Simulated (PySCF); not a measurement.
C4H6AlF, SMILES C=[CH][Al]([F])[CH]=C. Atoms are numbered in the order given.

```xyz
12

Al     0.0000     0.0000     0.6574
F      0.0000     0.0000     2.3293
C      1.6948    -0.1873    -0.2641
C      1.8643     0.2128    -1.5377
H      2.5804    -0.5963     0.2434
H      2.8268     0.1356    -2.0606
H      1.0478     0.6489    -2.1263
C     -1.6948     0.1873    -0.2641
C     -1.8643    -0.2128    -1.5377
H     -2.5804     0.5963     0.2434
H     -2.8268    -0.1356    -2.0606
H     -1.0478    -0.6489    -2.1263
```
Charge 0, spin multiplicity 1.

The structure is a stationary point at B3LYP-D3(BJ)/def2-SVP. The structure was generated by enumeration; whether it is a known compound was not checked. One conformer was computed; it need not be the lowest.

The numbers are results of PBE/def2-TZVP (PySCF), not measurements.

ESP charges are fitted to the potential on shells at 1.4 to 2.0 van der Waals radii. Atomic charges (e):

| atom | Löwdin | meta-Löwdin | IAO | ESP fit |
|---|---|---|---|---|
| Al1 | 0.19 | 0.99 | 1.17 | 0.97 |
| F2 | -0.01 | -0.52 | -0.55 | -0.45 |
| C3 | -0.29 | -0.39 | -0.50 | -0.45 |
| C4 | -0.19 | -0.20 | -0.26 | -0.26 |
| H5 | 0.15 | 0.13 | 0.16 | 0.17 |
| H6 | 0.12 | 0.12 | 0.15 | 0.16 |
| H7 | 0.13 | 0.11 | 0.14 | 0.12 |
| C8 | -0.29 | -0.39 | -0.50 | -0.45 |
| C9 | -0.19 | -0.20 | -0.26 | -0.26 |
| H10 | 0.15 | 0.13 | 0.16 | 0.17 |
| H11 | 0.12 | 0.12 | 0.15 | 0.16 |
| H12 | 0.13 | 0.11 | 0.14 | 0.12 |
